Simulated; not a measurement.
Reactions of CH₆AlBO (`BO[CH2][AlH2]`).

Calculated with an electronic-structure code (gas phase, PBE0-D4/def2-TZVP geometries, no zero-point term in ΔE). CBS: MP2 limit from def2 TZ/QZ plus the TZ coupled-cluster correction, frozen cores. This one scheme is used for every species, atoms too. No spin–orbit coupling; open shells (•) take unrestricted orbitals. Spin–orbit coupling would lower the free atoms: a little for Al, B, C, O. Bonds to Br are less sure, by a few kJ/mol each and by 10 to 20 or more in all where they break to atoms, as the def2 sets lack core-valence functions. Scalar relativity is left out up to krypton. Each species was taken in one conformer, which may not be the lowest. Close contacts that the SMILES don't draw, and that count in the energies: H···Al 1.86 Å in `N[SiH2]B[CH2][AlH2]`.

| reaction | HF/CBS(def2) (kcal/mol) | CCSD(T)/CBS(def2) (kcal/mol) |
| --- | --- | --- |
| `BO[CH2][AlH2]` → `B[O][AlH][CH3]` | -63.7 | -62.3 |
| `BO[CH2][AlH2]` → `B[CH2][AlH][OH]` | -33.7 | -38.2 |
| `BO[CH2][AlH2]` + `[SiH3]Br` → `BOC[SiH2]Br` + `[AlH3]` | -1.5 | -2.0 |
| `BO[CH2][AlH2]` + H–F → `BOCF` + `[AlH3]` | 0.8 | 10.1 |
| `BO[CH2][AlH2]` + `OCS` → `[AlH2][CH2]OCS` + `BO` | -4.7 | -6.1 |
| `BO[CH2][AlH2]` → `OC[BH][AlH2]` | 38.7 | 37.9 |
| `BO[CH2][AlH2]` + `B[SiH2]N` → `N[SiH2]B[CH2][AlH2]` + `BO` | -31.0 | -46.6 |
| `BO[CH2][AlH2]` → Al• + B• + C• + 6 H• + O• | 613.4 | 812.9 |

Largest T1 diagnostic: 0.018, for Al•.

Wall times of runs on species here (2 to 14 atoms): PBE0-D4/def2-TZVP relaxation (14 runs), 0.76 s to 1.7 min each; PBE0-D4/def2-TZVP vibrational analysis (11 runs), 1.2 s to 2.5 min each. They ran on 2 to 4 threads of various AMD EPYC, Arm Neoverse and Intel Xeon processors (where recorded). Some hosts were shared, so the times are rough. The program was a development build.
